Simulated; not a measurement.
Saddle point of CH7GaO2, singlet (GaH₃O₂ ([OH][GaH][OH]) + CH₄ → CH₅GaO₂ ([CH3][Ga]([OH])[OH]) + H₂; bonds formed: Ga1–C6, H2–H5; bonds broken: Ga1–H2, H5–C6), PBE0-D4/def2-TZVP structure:

| atom | x (Å) | y (Å) | z (Å) |
| --- | --- | --- | --- |
| Ga1 | -0.4813 | 0.4939 | -0.1203 |
| H2 | 1.0205 | 1.2210 | -0.7393 |
| O3 | -1.6052 | 0.0939 | -1.4527 |
| O4 | -1.0657 | 1.2568 | 1.3817 |
| H5 | 1.1606 | 0.2436 | -0.2590 |
| C6 | 0.8897 | -1.0475 | 0.4550 |
| H7 | -1.1910 | 0.0667 | -2.3169 |
| H8 | -1.8653 | 1.7687 | 1.2441 |
| H9 | 0.4582 | -1.9192 | -0.0416 |
| H10 | 0.7033 | -1.0694 | 1.5307 |
| H11 | 1.9761 | -1.1087 | 0.3183 |

Energies are electronic, without zero-point energy. Barriers and step energies count from the start structure reached by relaxing down the imaginary mode; all methods use the PBE0-D4 structures, on which another method's saddle can fall below an end. Basis: def2-TZVPP, with def2-QZVPP for the basis limit; cores frozen in the correlated methods. Filled d shells of the heavier atoms are correlated. The def2 sets are not built for correlating such inner shells, so the correlated values are less sure here. B3LYP uses VWN-RPA correlation. Extrapolation: Hartree–Fock as exp(−7.88 √X), correlation as X^−2.97.

| method | barrier (kcal/mol) | step energy (kcal/mol) |
| --- | --- | --- |
| SPW92 | ? | 8.70 |
| PBE-D4 | 50.44 | 7.90 |
| BLYP-D4 | 55.87 | 8.26 |
| r2SCAN-D4 | ? | 8.51 |
| B97M-V | 55.53 | 11.87 |
| PBE0-D4 | 52.78 | 8.57 |
| B3LYP-D4 | 57.29 | 8.95 |
| r2SCAN0-D4 | ? | 8.86 |
| BHLYP-D4 | 60.62 | 10.00 |
| CAM-B3LYP-D4 | 58.08 | 9.54 |
| wB97X-V | 57.45 | 8.85 |
| wB97M-V | 57.14 | 8.61 |
| B2PLYP | 57.97 | 8.56 |
| PBE-QIDH | 54.93 | 8.27 |
| RPA on PBE | 56.73 | 8.07 |
| HF | 70.77 | 12.21 |
| MP2 | 55.95 | 6.76 |
| CCSD | 58.89 | 8.76 |
| CCSD(T) | 56.72 | 8.06 |

(1) Fill in the withheld barriers. (Judge from chemistry; the value comes from the calculation.)

T1 diagnostic: at most 0.014.

Answers

(1) By the calculation: SPW92 43.22; r2SCAN-D4 51.90; r2SCAN0-D4 53.82 kcal/mol. Each is the energy of the saddle less that of the start structure, by the same method.

For comparison, the barrier by CCSD(T) at an estimated basis limit (MP2 extrapolated from triple and quadruple zeta, plus CCSD(T) − MP2 in triple zeta) is 56.24 kcal/mol.

Labels in which every atom is bracketed show which atoms are joined, not bond orders.

For scale, one of the runs: CCSD(T)/def2-TZVPP, 239 basis functions, launched by `dft run in.yaml --threads 8 --pin off --events-out ev --progress --plain --max-ram 19148MiB`. Time: 22 s of wall clock on 8 CPU threads of an Intel Xeon 6975P-C; the host was shared. Peak host memory: 5.3 GiB.
